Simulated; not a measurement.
The numbers below are computed, except where a source is named.
Species: Ac2+. Configuration: [Rn] 7s(up 0.5, down 0.5) (fractional occupations, a model configuration). Level of theory: scalar-relativistic Kohn-Sham, PBEsol, spin-polarised, spherical densities, finite nucleus; Fermi nuclear charge, rms radius 5.6697 fm (a radial shooting solver on a logarithmic mesh with Libxc functionals).

Normalised radial functions P(r) = r R(r), r in bohr:

r,6p,7s
0.001453,0.0033,0.0306
0.001986,0.0054,0.0365
0.002735,0.0090,0.0427
0.003736,0.0147,0.0478
0.005145,0.0240,0.0507
0.007029,0.0380,0.0489
0.009602,0.0583,0.0396
0.01322,0.0865,0.0195
0.01807,0.1186,-0.0109
0.02468,0.1463,-0.0468
0.03399,0.1501,-0.0740
0.04643,0.1031,-0.0676
0.06343,-0.0088,-0.0125
0.08735,-0.1532,0.0724
0.1193,-0.2096,0.1065
0.1643,-0.0624,0.0184
0.2245,0.2062,-0.1227
0.3067,0.2835,-0.1213
0.4224,-0.0375,0.0859
0.5771,-0.4149,0.2180
0.7884,-0.3200,0.0294
1.086,0.2795,-0.2871
1.483,0.7832,-0.2772
2.026,0.7975,0.1238
2.791,0.4551,0.5460
3.812,0.1531,0.6008
5.25,0.0257,0.3410
7.172,0.0019,0.1013
9.798,0.0000,0.0132

6p: eigenvalue -33.884 eV, 4 radial nodes at r = 0.0622, 0.177, 0.411, 0.950 bohr, <r> = 1.94 bohr, 90 % of the charge inside 2.79 bohr. 7s: eigenvalue -14.666 eV, 6 radial nodes at r = 0.0163, 0.0666, 0.171, 0.377, 0.811, 1.87 bohr, <r> = 3.69 bohr, 90 % of the charge inside 5.21 bohr.

The calculation behind this took 0.25 s (wall time) on one thread (processor not recorded).
